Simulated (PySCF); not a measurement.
One of the candidates below gave these computed data.

All candidates are C7H10.

* Valence photoelectron: vertical ionisation energy: 8.16 eV [ΔSCF wB97X-D/def2-SVPD]
* Couplings: largest of the computed one-bond spin–spin couplings (means over like bonds): 13C–1H +170.0, 13C–1H +168.8, 13C–1H +166.2, 13C–1H +165.9, 13C–1H +162.0, 13C–1H +161.0, 13C–1H +159.4, 13C–1H +133.0 (×3) Hz [B3LYP/pcJ-1, spin–dipole term left out]
* Dipole: 0.69 D [wB97X-D/def2-SVPD]
* 1H NMR: chemical shifts (computed TMS as zero) by class: 6.84 (1 H), 6.59 (1 H), 5.84 (1 H), 5.56 (1 H), 5.41 (1 H), 5.35 (1 H), 5.22 (1 H), 1.89 (3 H) ppm [GIAO CAM-B3LYP/pcSseg-1]
* Polarisability: 92.3 au [wB97X-D/def2-SVPD]
* Triplet: lowest triplet excitation (Tamm–Dancoff): 3.04 eV [TDA wB97X-D/def2-SVPD]
* 13C NMR: chemical shifts (computed TMS as zero) by class: 150.4 (1 C), 147.5 (1 C), 142.7 (1 C), 138.1 (1 C), 125.1 (1 C), 123.7 (1 C), 15.3 (1 C) ppm [GIAO CAM-B3LYP/pcSseg-1]
* UV, first state: lowest singlet excitation: 5.21 eV (238 nm, f = 0.372) [TDDFT wB97X-D/def2-SVPD]
* Rotational structure: rotational constants A, B, C: 2.845, 2.371, 1.339 GHz [PBE0-D3(BJ)/def2-SVP]

Gas-phase values; electronic properties from PySCF, density fitting. Levels stand in brackets. One conformer (not necessarily the lowest) at the PBE0-D3(BJ)/def2-SVP geometry, without solvent, vibrations or thermal averaging. NMR values are class means; diastereotopic atoms form classes of their own.

Question: Which candidate is it?
A. `C=C1CC/C1=C/C`
B. `C=C1C=C1CCC`
C. `C=CC(C=C)=CC`
D. `C1=C[C@H]2CC[C@@H]1C2`
E. `C=C/C=C/C(=C)C`

Answer: C. It is `C=CC(C=C)=CC`. Numbering: `[CH2:1]=[CH:2][C:3]([CH:4]=[CH2:5])=[CH:6][CH3:7]`. Its formula, C7H10, gives 3 degrees of unsaturation: 0 rings and 3 π bonds in the structure found. 7 carbons fall into 7 classes; from least to most shielded: alkene CH carbon [C4] (150.4 ppm), fully substituted alkene carbon [C3] (147.5 ppm), alkene CH carbon [C2] (142.7 ppm), alkene CH carbon [C6] (138.1 ppm), terminal =CH2 carbon [C5] (125.1 ppm), terminal =CH2 carbon [C1] (123.7 ppm), allylic carbon [C7] (15.3 ppm). Hydrogen classes from least to most shielded: 1 H on an alkene CH carbon, C2 (6.84 ppm), 1 H on an alkene CH carbon, C4 (6.59 ppm), 1 H on an alkene CH carbon, C6 (5.84 ppm), 1 H on a terminal =CH2 carbon, C5 (5.56 ppm), 1 H on a terminal =CH2 carbon, C1 (5.41 ppm), 1 H on a terminal =CH2 carbon, C1 (5.35 ppm), 1 H on a terminal =CH2 carbon, C5 (5.22 ppm), 3 H on an allylic carbon, C7 (1.89 ppm, a mean of values up to 0.5 ppm apart in this geometry). The couplings run between: +170.0 Hz, terminal =CH2 carbon [C1] and its hydrogen; +168.8 Hz, terminal =CH2 carbon [C5] and its hydrogen; +166.2 Hz, terminal =CH2 carbon [C5] and its hydrogen; +165.9 Hz, terminal =CH2 carbon [C1] and its hydrogen; +162.0 Hz, alkene CH carbon [C6] and its hydrogen; +161.0 Hz, alkene CH carbon [C4] and its hydrogen; +159.4 Hz, alkene CH carbon [C2] and its hydrogen; +133.0 Hz, allylic carbon [C7] and its hydrogen (with 2 like pairs). The first electron is taken from the HOMO, whose largest Löwdin shares are 0.24 on an alkene CH carbon, 0.19 on the fully substituted alkene carbon, 0.15 on a terminal =CH2 carbon and 0.10 on an alkene CH carbon. The optimised geometry has point group C1 and is an asymmetric top.

The others, at the same levels:
- `C=C1CC/C1=C/C` fails: its computed 13C shifts are 160.4 (1 C), 148.9 (1 C), 132.3 (1 C), 116.1 (1 C), 28.4 (1 C), 27.7 (1 C), 16.3 (1 C) ppm, 1H shifts are 5.46 (1 H), 5.37 (1 H), 5.14 (1 H), 2.46 (2 H), 2.46 (2 H), 1.86 (3 H) ppm and static isotropic polarisability is 86.9 au (against 92.3 au).
- `C=C1C=C1CCC` fails: its computed 13C shifts are 157.0 (1 C), 132.8 (1 C), 131.5 (1 C), 62.2 (1 C), 30.1 (1 C), 22.5 (1 C), 15.5 (1 C) ppm, 1H shifts are 7.58 (1 H), 3.72 (1 H), 3.68 (1 H), 2.27 (2 H), 1.61 (2 H), 1.13 (3 H) ppm and lowest singlet excitation is 4.75 eV (261 nm, f = 0.028) (against 5.21 eV).
- `C1=C[C@H]2CC[C@@H]1C2` fails: its computed lowest singlet excitation is 6.62 eV (187 nm, f = 0.131) (against 5.21 eV), vertical ionisation energy is 8.85 eV (against 8.16 eV) and lowest triplet excitation (Tamm–Dancoff) is 4.17 eV (against 3.04 eV).
- `C=C/C=C/C(=C)C` fails: its computed 13C shifts are 153.4 (1 C), 149.1 (1 C), 146.9 (1 C), 139.7 (1 C), 128.3 (1 C), 127.4 (1 C), 20.1 (1 C) ppm, 1H shifts are 6.43 (1 H), 6.29 (1 H), 6.13 (1 H), 5.44 (1 H), 5.34 (1 H), 5.30 (1 H), 5.21 (1 H), 1.86 (3 H) ppm and rotational constant A is 7.578 GHz (against 2.845 GHz).

Each candidate is one conformer, not necessarily the lowest. Dipoles, sizes and rotational constants follow the conformer. The torsions of the flexible species, by atom-mapped SMILES:
- `[CH2:1]=[CH:2][C:3]([CH:4]=[CH2:5])=[CH:6][CH3:7]`: C1–C2–C3–C4 10°, C2–C3–C4–C5 -139°
- `[CH2:1]=[C:2]1[CH:3]=[C:4]1[CH2:5][CH2:6][CH3:7]`: C3–C4–C5–C6 0°, C4–C5–C6–C7 180°
- `[CH2:1]=[CH:2]/[CH:3]=[CH:4]/[C:5](=[CH2:6])[CH3:7]`: C1–C2–C3–C4 180°, C3–C4–C5–C6 180°

The conformers of `C1=C[C@H]2CC[C@@H]1C2` aren't listed.

Wall times with 17 atoms in the input: CAM-B3LYP/pcSseg-1 NMR shielding (4 runs), 21 to 30 s each; PBE0-D3(BJ)/def2-SVP geometry optimisation (2 runs), 40 to 68 s each; B3LYP/pcJ-1 indirect spin-spin coupling, 59 s; TDDFT wB97X-D/def2-SVPD (4 runs), 64 to 79 s each. They ran on one thread (processor not recorded). The times give a sense of scale, and aren't a controlled comparison.
